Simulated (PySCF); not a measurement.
Isomers of C8H7P. The calculation used TDDFT CAM-B3LYP/def2-SVPD, vertical, gas phase, core orbitals frozen in the response (PySCF). Geometries: GFN2-xTB; one conformer of each isolated species. Triplets are in the Tamm–Dancoff approximation. 'Strongest' means the level of largest summed f among the lowest 8 singlets; it needn't be the same kind of state in each.

**Question.** Rank by computed LUMO energy, highest first.
A. `c1ccc2[pH]ccc2c1`
B. `C#CCP(C#C)C#CC`
C. `Cc1ccc(C#P)cc1`
D. `C1=CP1c1ccccc1`
E. `P#CCc1ccccc1`

**Answer.** B (0.57 eV), D (0.32 eV), E (0.01 eV), A (-0.12 eV), C (-0.78 eV).

```tsv
SMILES	LUMO (eV)	f (strongest)	strongest (eV)	first f ≥ 0.01 (nm)	gap (eV)	S1 mainly
C#CCP(C#C)C#CC	0.57	0.04	5.25	236	8.66	H→L (80%)
C1=CP1c1ccccc1	0.32	0.17	6.52	239	8.40	H→L+1 (50%)
P#CCc1ccccc1	0.01	0.17	6.37	210	8.28	H→L+1 (27%)
c1ccc2[pH]ccc2c1	-0.12	0.46	6.40	261	7.62	H→L (76%)
Cc1ccc(C#P)cc1	-0.78	0.56	5.67	307	6.80	H→L+1 (65%)
```

H and L stand for HOMO and LUMO.

Timing: 5 timed runs behind this (TDDFT CAM-B3LYP/def2-SVPD; inputs of 16 atoms) needed 57 s to 2.4 min of wall time each (median 86 s), on one thread of Arm Neoverse V1 or Arm Neoverse V2 (where recorded). Some hosts were shared with other jobs, which can slow a run.
